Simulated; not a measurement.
Reactions of CH3F3Si (`FC[SiH](F)F`).

Gas-phase electronic energies from the program, PBE0-D4/def2-TZVP geometries. CBS: MP2 limit from def2 TZ/QZ plus the TZ coupled-cluster correction, frozen cores. This one scheme is used for every species. DFT in def2-TZVPP. Elements past krypton have def2 core potentials. For Sn outer-core shells are correlated without core-valence functions, which leaves a few kJ/mol of doubt a bond. Each species was taken in one conformer, which may not be the lowest.

| reaction | B2PLYP (eV) | r2SCAN-D4 (eV) |
| --- | --- | --- |
| `FC[SiH](F)F` + `O[SiH3]` → `F[SiH](F)O[SiH3]` + `CF` | -1.68 | -1.63 |
| `FC[SiH](F)F` + `[AlH3]` → `FC[SiH](F)[AlH2]` + H–F | 1.77 | 1.69 |
| `FC[SiH](F)F` + `O=CCO` → `O=CCOCF` + `F[SiH2]F` | 0.29 | 0.33 |
| `FC[SiH](F)F` + CH₄ → `C[SiH](F)CF` + H–F | 1.62 | 1.58 |
| `FC[SiH](F)F` + `O[SiH2]F` → `F[SiH2]O[SiH](F)F` + `CF` | -1.63 | -1.59 |
| `FC[SiH](F)F` + `[SH][SnH2][Cl]` → `FC[S][SnH2][Cl]` + `F[SiH2]F` | 0.29 | 0.28 |
| `FC[SiH](F)F` + `CC(=O)O` → `CC(=O)O[SiH](F)F` + `CF` | -1.24 | -1.22 |
| `FC[SiH](F)F` + `C=C=N` → `C=C=N[SiH](F)F` + `CF` | -1.02 | -0.99 |
| `FC[SiH](F)F` + H₂O → `OC[SiH](F)F` + H–F | 0.02 | 0.01 |

Q: Give the CCSD(T)/CBS values in the same order. (Estimate.)

A: the program gave: -1.68, 1.67, 0.32, 1.52, -1.64, 0.26, -1.27, -1.00, -0.03 eV.

Largest T1 diagnostic: 0.015, for `C=C=N`.

Wall times of runs on species here: PBE0-D4/def2-TZVP vibrational analysis (18 runs), 0.8 s to 2.3 min each. They ran on 2 to 4 threads of various AMD EPYC, Arm Neoverse and Intel Xeon processors (where recorded), plus one NVIDIA H100 GPU for one of the runs. Some shared hosts and GPUs; development build.
